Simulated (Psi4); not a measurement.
Intended: HN, triplet, at a GFN2-xTB geometry, Psi4 1.11 with MP2/STO-3G.

Input for Psi4:
```
memory 20 MB

molecule mol {
0 3
N    -0.000000   -0.000000   -0.127957
H     0.000000    0.000000    0.895702
}

set {
  basis sto-3g
  reference uhf
}

energy('mp2')
print_variables()
```

Output, abridged:

```
Traceback (most recent call last):
  File "psi4", line 357, in <module>
  File "site-packages/psi4/driver/inputparser.py", line 702, in process_input
  File "__init__.py", line 208, in sub
  File "site-packages/psi4/driver/inputparser.py", line 258, in process_memory_command
  File "site-packages/psi4/driver/p4util/util.py", line 215, in set_memory
psi4.driver.p4util.exceptions.ValidationError: set_memory(): Requested 19.1 MiB (20.0 MB); minimum 250 MiB (263 MB). Please, sir, I want some more.
```

Task: Find the mistake and give the fix.

Result: The memory is far too small. The program stops before any SCF cycle: `psi4.driver.p4util.exceptions.ValidationError: set_memory(): Requested 19.1 MiB (20.0 MB); minimum 250 MiB (263 MB). Please, sir, I want some more.`. Mend: memory 2 GB.
```diff
-memory 20 MB
+memory 2 GB
```
The mended run converges to -54.27452 Eh.
